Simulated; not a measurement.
Si IV, configuration [Ne] 3p1 (not the ground configuration).

Calculated with a radial shooting solver on a logarithmic mesh with Libxc functionals: Dirac Kohn-Sham, HCTH/407, spin-unpolarised, spherical densities, point nucleus; open shells fill j = l - 1/2 first.

Energy parts (Ry):
part                       energy
total                  -575.12058
kinetic                 576.57970
electron-nucleus      -1343.17536
Hartree                 231.38060
exchange-correlation    -39.90552

Orbitals (lengths in bohr, moments of r in powers of bohr):
[
 {"orbital": "1s1/2", "occ.": "2", "eigenvalue (Ry)": "-134.0379", "<1/r>": "13.63", "<r>": "0.1114", "small-component weight": "2.45e-03"},
 {"orbital": "2s1/2", "occ.": "2", "eigenvalue (Ry)": "-13.12169", "<1/r>": "2.596", "<r>": "0.5641", "small-component weight": "3.52e-04"},
 {"orbital": "2p1/2", "occ.": "2", "eigenvalue (Ry)": "-9.93139", "<1/r>": "2.488", "<r>": "0.5299", "small-component weight": "3.31e-04"},
 {"orbital": "2p3/2", "occ.": "4", "eigenvalue (Ry)": "-9.88317", "<1/r>": "2.475", "<r>": "0.5320", "small-component weight": "3.29e-04"},
 {"orbital": "3p1/2", "occ.": "1", "eigenvalue (Ry)": "-2.30270", "<1/r>": "0.6525", "<r>": "2.062", "small-component weight": "5.04e-05"},
 {"orbital": "3p3/2", "occ.": "0", "eigenvalue (Ry)": "-2.29807", "<1/r>": "0.6508", "<r>": "2.067", "small-component weight": "5.03e-05"}
]

The highest occupied level is 3p1/2 at -31.330 eV. Summed over all electrons, <r^2> = 7.820 bohr^2, which gives a Langevin (diamagnetic) susceptibility term of -6.19 x 10^-6 cm^3/mol.

The calculation behind this took 0.07 s (wall time) on one thread (processor not recorded).
